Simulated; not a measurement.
Isolated molecules relaxed with PBE0-D4/def2-TZVP; ΔE leaves out vibrations. CCSD(T)/CBS adds triple-zeta CCSD(T) − MP2 to the extrapolated MP2 energy (def2 sets, frozen cores). This one scheme is used for every species. Each species was taken in one conformer, which may not be the lowest.

Reaction (formal exchange of groups at a B–O bond): `OBB[SiH3]` + `CC` → `CCBB[SiH3]` + H₂O

| species | SCS-MP2/def2-QZVPP energy (Eh) |
| --- | --- |
| `OBB[SiH3]` | -417.35653 |
| `CC` | -79.66948 |
| `CCBB[SiH3]` | -420.62942 |
| H₂O | -76.34808 |

Q: Work out ΔE.

A: ΔE = (-420.62942) + (-76.34808) − (-417.35653) − (-79.66948) = 0.04851 Eh = +127.4 kJ/mol. CCSD(T)/CBS gives +120.9 kJ/mol.

Largest T1 diagnostic among the species: 0.014.

In def2-TZVPP, CCSD(T) changes the Hartree–Fock value by −16.1 kJ/mol (the triples alone add −1.5 kJ/mol) and MP2 changes it by −17.0 kJ/mol. The D4 term adds −6.6 kJ/mol with B3LYP and −3.9 kJ/mol with PBE0; it sums over pairs of atoms, weighted by their polarisabilities, and B3LYP, whose exchange is more repulsive, gets the larger term.

B3LYP here is the variant with VWN-RPA as its local correlation; programs differ in this.

Wall-clock times of runs on species here (3 to 15 atoms): PBE0-D4/def2-TZVPP single point (4 runs), 0.2 to 3.1 s each on 2 to 4 threads; CCSD(T)/def2-QZVPP single point (2 runs), 1.4 s to 4.8 min each on 2 threads. They ran on Arm Neoverse V1 or Arm Neoverse V2 (where recorded). Some hosts were shared with other jobs. The program was a development build.
